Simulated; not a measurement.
Cf34+, 64 electrons, occupied as [Kr] 4d10 4f14 5s2 5p2.

All-electron calculation, Dirac Kohn-Sham, PBE, spin-unpolarised, spherical densities, point nucleus; open shells fill j = l - 1/2 first. Program: a radial shooting solver on a logarithmic mesh with Libxc functionals.

Energy parts (eV):
| part | energy |
|---|---|
| total | -886402.20 |
| kinetic | 1136264.40 |
| electron-nucleus | -2264226.62 |
| Hartree | 255089.62 |
| exchange-correlation | -13529.60 |

Orbitals (lengths in bohr, moments of r in powers of bohr; <r^-3> diverges for s and p1/2; r(max) is where P^2 peaks):
orbital,occ.,eigenvalue (eV),r(max),<r^-3>,<r^4>,<1/r>,small-component weight
1s1/2,2,-136534.4,0.007182,-,1.380e-07,139.0,1.49e-01
2s1/2,2,-26992.10,0.04388,-,0.00001809,35.64,3.55e-02
2p1/2,2,-26104.85,0.03073,-,0.00001016,35.46,3.56e-02
2p3/2,4,-20828.16,0.04049,44600,0.00002153,24.54,2.92e-02
3s1/2,2,-7717.696,0.1243,-,0.0006395,12.86,1.23e-02
3p1/2,2,-7317.862,0.1146,-,0.0005363,12.73,1.23e-02
3p3/2,4,-6077.390,0.1338,11420,0.0009234,9.830,1.04e-02
3d3/2,4,-5467.675,0.1023,2048,0.0005727,9.735,1.03e-02
3d5/2,6,-5225.509,0.1073,1515,0.0006658,9.192,9.83e-03
4s1/2,2,-2770.080,0.2748,-,0.01218,5.559,4.65e-03
4p1/2,2,-2586.716,0.2701,-,0.01214,5.441,4.55e-03
4p3/2,4,-2245.774,0.3058,3205,0.01933,4.453,3.85e-03
4d3/2,4,-1961.136,0.2920,551.2,0.01900,4.290,3.64e-03
4d5/2,6,-1899.015,0.3018,397.0,0.02142,4.102,3.48e-03
4f5/2,6,-1525.674,0.2510,103.9,0.01871,3.880,3.16e-03
4f7/2,8,-1508.131,0.2552,96.55,0.01975,3.810,3.09e-03
5s1/2,2,-1325.732,0.5415,-,0.1503,2.734,1.89e-03
5p1/2,2,-1245.614,0.5491,-,0.1632,2.649,1.82e-03
5p3/2,0,-1134.749,0.6070,1081,0.2335,2.303,1.62e-03
5d3/2,0,-1011.564,0.6230,180.9,0.2723,2.179,1.49e-03
5d5/2,0,-991.2115,0.6384,131.8,0.2964,2.115,1.45e-03
6s1/2,0,-787.5348,0.9336,-,1.067,1.637,1.02e-03

The highest occupied level is 5p1/2 at -1245.6 eV. Summed over all electrons, <r^2> = 5.247 bohr^2, which gives a Langevin (diamagnetic) susceptibility term of -4.16 x 10^-6 cm^3/mol.

The run behind this took 0.2 s on one thread of Arm Neoverse N1. The host was shared, so the time is rough.
